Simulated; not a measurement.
Species: CH₃Br₂GaO, net charge 0, singlet state. SMILES: C[O][Ga]([Br])[Br]

Atoms: C1, O2, Ga3, Br4, Br5, H6, H7, H8. Bonds: C1-O2, C1-H6, C1-H7, C1-H8, O2-Ga3, Ga3-Br4, Ga3-Br5.

Optimised bond lengths (Å) and angles (degrees) at several levels: HF/def2-TZVP with the program; SVWN5/def2-TZVP with the program; r2SCAN/def2-TZVP with the program.

```csv
coordinate,HF/def2-TZVP,SVWN5/def2-TZVP,r2SCAN/def2-TZVP
C1-O2,1.398,1.406,1.424
C1-H6,1.086,1.108,1.095
C1-H7,1.084,1.104,1.094
O2-Ga3,1.742,1.755,1.763
Ga3-Br4,2.284,2.252,2.271
Ga3-Br5,2.272,2.233,2.255
O2-C1-H6,112.7,113.2,113.0
O2-C1-H7,109.5,109.4,108.9
H6-C1-H7,108.3,108.2,108.6
H7-C1-H8,108.5,108.4,108.8
C1-O2-Ga3,130.8,121.6,123.5
```
